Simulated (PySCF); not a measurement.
## Structure elucidation problem

An unknown has the formula C7H15NSi. Its calculated NMR data are:

¹H NMR (400 MHz, computed): δ 7.08 (m, 1H), 5.97 (br s, 1H), 5.71 (br s, 1H), 5.58 (m, 1H), 5.15 (d, 1H), 2.78 (s, 3H), 2.40 (d, 3H), 2.09 (s, 3H), -0.21 (br s, 1H).

¹³C{¹H} NMR (computed): δ 159.0 (CH), 155.4 (C), 134.2 (CH2), 128.6 (CH), 30.9 (CH3), 26.3 (CH3), 23.1 (CH3).

PySCF 2.14 calculation with PBE0/pcSseg-1 with gauge-including orbitals and structure optimised with GFN2-xTB; single conformer, non-relativistic, isolated molecule, averaged over atoms made equivalent by symmetry, fast rotation or ring inversion.

Chemical shifts δ = σref − σ; TMS for ¹H and ¹³C, all at this level.

Problem. Which candidate is it?
A. [SiH3]N[C@H]1[C@H]2CC[C@@H]1CC2
B. C=CN([SiH3])[C@H](C)C(=C)C
C. C=CC(=C)C[SiH2]N(C)C
D. C=C(C)[Si@H](/C=C\C)NC

Solution. D. 

1. The formula gives 2 degrees of unsaturation (no ring in the answer).
2. 7 carbon signals for 7 carbons: no two carbons are equivalent.
3. Carbon types of the structure: 1 × C, 2 × CH, 1 × CH2, 3 × CH3, leaving 2 H on heteroatoms.
4. δC 159.0, 128.6: alkene CH; an sp2 carbon of a C=C bond.
5. δC 155.4: fully substituted alkene carbon; the olefinic region.
6. δC 134.2: terminal =CH2 carbon; the olefinic region.
7. δC 30.9: methyl carbon bonded to N; deshielded by the electronegative neighbour.
8. δH -0.21: hydrogen on a nitrogen bonded to C, Si; exchangeable, gas-phase position.

The others: C=CC(=C)C[SiH2]N(C)C would give 6 carbon signals, not 7; [SiH3]N[C@H]1[C@H]2CC[C@@H]1CC2 would give 4 carbon signals, not 7; C=CN([SiH3])[C@H](C)C(=C)C would give 9 signals for carbon-bound and other non-exchanging H, not 8.

Exchangeable OH/NH protons stand at their gas-phase positions; hydrogen bonding in a real sample shifts them, mostly to higher δ. Shifts are as computed. Against solution values, carbons near 30 ppm lie about +3 ppm off and those near 130 ppm about +5 ppm. Of 1211 compounds with measured shifts, 218 miss one by over three times the rms of a fit or turn the order of signals round; such compounds aren't used in these exercises. No couplings were computed; multiplicities are counted from neighbouring protons, with m where these are inequivalent, close in shift, in a saturated or five-membered ring or joined by F or P, and br s for small geminal =CH2 splittings.

Cost: 4 timed runs behind this (PBE0/pcSseg-1 NMR shielding; inputs of 24 atoms) took 96 s to 3.7 min of wall time each, on one thread of various Arm Neoverse and Intel Xeon processors. The hosts were shared with other jobs.
